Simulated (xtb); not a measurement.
xtb input (GFN1-xTB):

```bash
xtb mol.xyz --gfn 1 --sp --chrg 1 --uhf 1
```
mol.xyz:
```
2

In    -0.00000000    -0.00000000    -0.03780298
H      0.00000000     0.00000000     1.85234582
```

Output:

```
-----------------------------------------------------------
     |                   =====================                   |
     |                           x T B                           |
     |                   =====================                   |
     |                         S. Grimme                         |
     |          Mulliken Center for Theoretical Chemistry        |
     |                    University of Bonn                     |
      -----------------------------------------------------------

   xtb is free software: you can redistribute it and/or modify it under
   the terms of the GNU Lesser General Public License as published by
   the Free Software Foundation, either version 3 of the License, or
   (at your option) any later version.

   xtb is distributed in the hope that it will be useful,
   but WITHOUT ANY WARRANTY; without even the implied warranty of
   MERCHANTABILITY or FITNESS FOR A PARTICULAR PURPOSE.  See the
   GNU Lesser General Public License for more details.

   Cite this work as:
   * C. Bannwarth, E. Caldeweyher, S. Ehlert, A. Hansen, P. Pracht,
     J. Seibert, S. Spicher, S. Grimme, WIREs Comput. Mol. Sci., 2020, 11,
     e01493. DOI: 10.1002/wcms.1493

   for GFN2-xTB:
   * C. Bannwarth, S. Ehlert and S. Grimme., J. Chem. Theory Comput., 2019,
     15, 1652-1671. DOI: 10.1021/acs.jctc.8b01176
   for GFN1-xTB:
   * S. Grimme, C. Bannwarth, P. Shushkov, J. Chem. Theory Comput., 2017,
     13, 1989-2009. DOI: 10.1021/acs.jctc.7b00118
   for GFN0-xTB:
   * P. Pracht, E. Caldeweyher, S. Ehlert, S. Grimme, ChemRxiv, 2019, preprint.
     DOI: 10.26434/chemrxiv.8326202.v1
   for GFN-FF:
   * S. Spicher and S. Grimme, Angew. Chem. Int. Ed., 2020, 59, 15665-15673.
     DOI: 10.1002/anie.202004239

   for ALPB and GBSA implicit solvation:
   * S. Ehlert, M. Stahn, S. Spicher, S. Grimme, J. Chem. Theory Comput.,
     2021, 17, 4250-4261. DOI: 10.1021/acs.jctc.1c00471

   for ddCOSMO and CPCM-X implicit solvation:
   * M. Stahn, S. Ehlert, S. Grimme, J. Phys. Chem. A,
     2023, XX, XXXX-XXXX. DOI: 10.1021/acs.jpca.3c04382

   for DFT-D4:
   * E. Caldeweyher, C. Bannwarth and S. Grimme, J. Chem. Phys., 2017,
     147, 034112. DOI: 10.1063/1.4993215
   * E. Caldeweyher, S. Ehlert, A. Hansen, H. Neugebauer, S. Spicher,
     C. Bannwarth and S. Grimme, J. Chem. Phys., 2019, 150, 154122.
     DOI: 10.1063/1.5090222
   * E. Caldeweyher, J.-M. Mewes, S. Ehlert and S. Grimme, Phys. Chem. Chem. Phys.
     2020, 22, 8499-8512. DOI: 10.1039/D0CP00502A

   for sTDA-xTB:
   * S. Grimme and C. Bannwarth, J. Chem. Phys., 2016, 145, 054103.
     DOI: 10.1063/1.4959605

   in the mass-spec context:
   * V. Asgeirsson, C. Bauer and S. Grimme, Chem. Sci., 2017, 8, 4879.
     DOI: 10.1039/c7sc00601b
   * J. Koopman and S. Grimme, ACS Omega 2019, 4, 12, 15120-15133.
     DOI: 10.1021/acsomega.9b02011

   for metadynamics refer to:
   * S. Grimme, J. Chem. Theory Comput., 2019, 155, 2847-2862
     DOI: 10.1021/acs.jctc.9b00143

   for SPH calculations refer to:
   * S. Spicher and S. Grimme, J. Chem. Theory Comput., 2021, 17, 1701-1714
     DOI: 10.1021/acs.jctc.0c01306

   for ONIOM refer to:
   * C. Plett, A. Katbashev, S. Ehlert, S. Grimme, M. Bursch,
     Phys. Chem. Chem. Phys., 2023, 25, 17860-17868. DOI: 10.1039/D3CP02178E

   for DIPRO refer to:
   * J. Kohn, N. Gildemeister, S. Grimme, D. Fazzi, A. Hansen,
     J. Chem. Phys., 2023, just accepted.

   for PTB refer to:
   * S. Grimme, M. Mueller, A. Hansen, J. Chem. Phys., 2023, 158, 124111.
     DOI: 10.1063/5.0137838

   with help from (in alphabetical order)
   P. Atkinson, C. Bannwarth, F. Bohle, G. Brandenburg, E. Caldeweyher
   M. Checinski, S. Dohm, S. Ehlert, S. Ehrlich, I. Gerasimov, C. Hölzer
   A. Katbashev, J. Kohn, J. Koopman, C. Lavigne, S. Lehtola, F. März, M. Müller,
   F. Musil, H. Neugebauer, J. Pisarek, C. Plett, P. Pracht, F. Pultar,
   J. Seibert, P. Shushkov, S. Spicher, M. Stahn, M. Steiner, T. Strunk,
   J. Stückrath, T. Rose, and J. Unsleber

   ID    Z sym.   atoms
    1   49 In     1
    2    1 H      2

           -------------------------------------------------
          |                Calculation Setup                |
           -------------------------------------------------

           -------------------------------------------------
          |                 G F N 1 - x T B                 |
           -------------------------------------------------

        Reference                      10.1021/acs.jctc.7b00118
      * Hamiltonian:
        H0-scaling (s, p, d)           1.850000    2.250000    2.000000
        zeta-weighting                 0.000000
      * Dispersion:
        s8                             2.400000
        a1                             0.630000
        a2                             5.000000
        s9                             0.000000
      * Repulsion:
        kExp                           1.500000
        rExp                           1.000000
      * Coulomb:
        alpha                          2.000000
        third order                    atomic
        anisotropic                    false
      * Halogen bond correction:
        rad-scale                      1.300000
        damping                        0.440000

          ...................................................
          :                      SETUP                      :
          :.................................................:
          :  # basis functions                  12          :
          :  # atomic orbitals                  11          :
          :  # shells                            5          :
          :  # electrons                         3          :
          :  # halogen bonds                     0          :
          :  max. iterations                   250          :
          :  Hamiltonian                  GFN1-xTB          :
          :  restarted?                      false          :
          :  GBSA solvation                  false          :
          :  PC potential                    false          :
          :  electronic temp.          300.0000000     K    :
          :  accuracy                    1.0000000          :
          :  -> integral cutoff          0.2500000E+02      :
          :  -> integral neglect         0.1000000E-07      :
          :  -> SCF convergence          0.1000000E-05 Eh   :
          :  -> wf. convergence          0.2000000E-04 e    :
          :  Broyden damping             0.4000000          :
          :  net charge                          1          :
          :  unpaired electrons                  1          :
          ...................................................

 iter      E             dE          RMSdq      gap      omega  full diag
   1     -1.5718441 -0.157184E+01  0.430E+00    7.16       0.0  T
   2     -1.5718444 -0.294176E-06  0.258E+00    7.17       1.0  T
   3     -1.5718444 -0.117341E-07  0.328E-03    7.17      21.6  T
   4     -1.5718444 -0.147650E-07  0.814E-04    7.17      86.9  T
   5     -1.5718444 -0.101361E-08  0.206E-05    7.17    3435.9  T
   6     -1.5718444 -0.368594E-13  0.894E-08    7.17  100000.0  T

   *** convergence criteria satisfied after 6 iterations ***

         #    Occupation            Energy/Eh            Energy/eV
      -------------------------------------------------------------
         1        2.0000           -0.8542415             -23.2451
         2        1.0000           -0.6161381             -16.7660 (HOMO)
         3                         -0.3526815              -9.5970 (LUMO)
         4                         -0.3522025              -9.5839
         5                         -0.3522025              -9.5839
         6                         -0.3522025              -9.5839
         7                         -0.3522025              -9.5839
       ...                                ...                  ...
        11                          0.1009279               2.7464
      -------------------------------------------------------------
                  HL-Gap            0.2634566 Eh            7.1690 eV
             Fermi-level           -0.6097998 Eh          -16.5935 eV

 SCC (total)                   0 d,  0 h,  0 min,  0.003 sec
 SCC setup                      ...        0 min,  0.000 sec (  7.485%)
 Dispersion                     ...        0 min,  0.000 sec (  2.467%)
 classical contributions        ...        0 min,  0.000 sec (  1.445%)
 integral evaluation            ...        0 min,  0.000 sec ( 16.636%)
 iterations                     ...        0 min,  0.001 sec ( 52.309%)
 molecular gradient             ...        0 min,  0.000 sec (  9.848%)
 printout                       ...        0 min,  0.000 sec (  9.058%)

         :::::::::::::::::::::::::::::::::::::::::::::::::::::
         ::                     SUMMARY                     ::
         :::::::::::::::::::::::::::::::::::::::::::::::::::::
         :: total energy              -1.570816912216 Eh    ::
         :: gradient norm              0.015430347863 Eh/a0 ::
         :: HOMO-LUMO gap              7.169017892809 eV    ::
         ::.................................................::
         :: SCC energy                -1.571844382482 Eh    ::
         :: -> electrostatic           0.099703572908 Eh    ::
         :: repulsion energy           0.001197695098 Eh    ::
         :: dispersion energy         -0.000170224832 Eh    ::
         :: halogen bond corr.         0.000000000000 Eh    ::
         :: add. restraining           0.000000000000 Eh    ::
         :: total charge               1.000000000000 e     ::
         :::::::::::::::::::::::::::::::::::::::::::::::::::::

           -------------------------------------------------
          |                Property Printout                |
           -------------------------------------------------

    * Orbital Energies and Occupations

         #    Occupation            Energy/Eh            Energy/eV
      -------------------------------------------------------------
         1        2.0000           -0.8542415             -23.2451
         2        1.0000           -0.6161381             -16.7660 (HOMO)
         3                         -0.3526815              -9.5970 (LUMO)
         4                         -0.3522025              -9.5839
         5                         -0.3522025              -9.5839
         6                         -0.3522025              -9.5839
         7                         -0.3522025              -9.5839
         8                         -0.3520826              -9.5807
         9                         -0.3520826              -9.5807
        10                         -0.2837766              -7.7220
        11                          0.1009279               2.7464
      -------------------------------------------------------------
                  HL-Gap            0.2634566 Eh            7.1690 eV
             Fermi-level           -0.6097998 Eh          -16.5935 eV

  Mulliken/CM5 charges         n(s)   n(p)   n(d)
     1In    0.85339  0.82463   1.853  0.278  0.015
     2H     0.14661  0.17537   0.853  0.000  0.000

Wiberg/Mayer (AO) data.
largest (>0.10) Wiberg bond orders for each atom

 ---------------------------------------------------------------------------
     #   Z sym  total        # sym  WBO       # sym  WBO       # sym  WBO
 ---------------------------------------------------------------------------
     1  49 In   0.615 --     2 H    0.615
     2   1 H    0.615 --     1 In   0.615
 ---------------------------------------------------------------------------

Topologies differ in total number of bonds
Writing topology from bond orders to xtbtopo.mol

 dipole moment from electron density (au)
     X       Y       Z
  -0.0000   0.0000   0.3859  total (Debye):    0.981

           -------------------------------------------------
Note: The following floating-point exceptions are signalling: IEEE_DENORMAL
normal termination of xtb
          | TOTAL ENERGY               -1.570816912216 Eh   |
          | GRADIENT NORM               0.015430347863 Eh/α |
          | HOMO-LUMO GAP               7.169017892809 eV   |
           -------------------------------------------------

------------------------------------------------------------------------
------------------------------------------------------------------------
 total:
 SCF:
```
